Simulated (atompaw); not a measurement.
## Building the PAW (atompaw) potential for samarium (Sm) (PBE, non-relativistic).

atompaw 4.2.0.5 input, output lines left out:

```
Sm 62
GGA-PBE loggrid 2001 logderivrange -5 5 251
6 6 5 4 0 0
6 0 1
6 1 0
5 2 0
4 3 6
0 0 0
c
c
c
c
v
v
c
c
c
v
v
c
c
v
v
3
3.00 3.00 3.00 1.65
n
n
y
0.05
n
y
-0.2
n
custom rrkj vanderbiltortho gaussian
4 -0.5 troulliermartins
2.35
3.00
2.50
2.80
3.00
3.00
0.75
0.75
```

All-electron outer shells of the reference configuration (PBE, non-relativistic, ld1.x):

| shell | level (eV) | outermost node (bohr) | outermost maximum (bohr) |
| --- | --- | --- | --- |
| 4p | -242.46 | 0.31 | 0.58 |
| 4d | -137.06 | 0.28 | 0.59 |
| 5s | -44.18 | 0.73 | 1.35 |
| 5p | -28.57 | 0.75 | 1.47 |
| 4f | -11.63 | – | 0.60 |
| 6s | -7.94 | 1.80 | 3.66 |
| 5d | -7.72 | 0.83 | 2.06 |
| 6p | -5.33 | 2.07 | 4.47 |

(1) Is a potential produced?

Results:

(1) No. atompaw 4.2.0.5 stopped with "atompaw: The overlap operator has at least one negative eigenvalue!": the overlap operator built from these waves and projectors is not positive definite.

Run time: the atompaw run behind this lasted 1.4 s of wall time on one thread (processor not recorded).
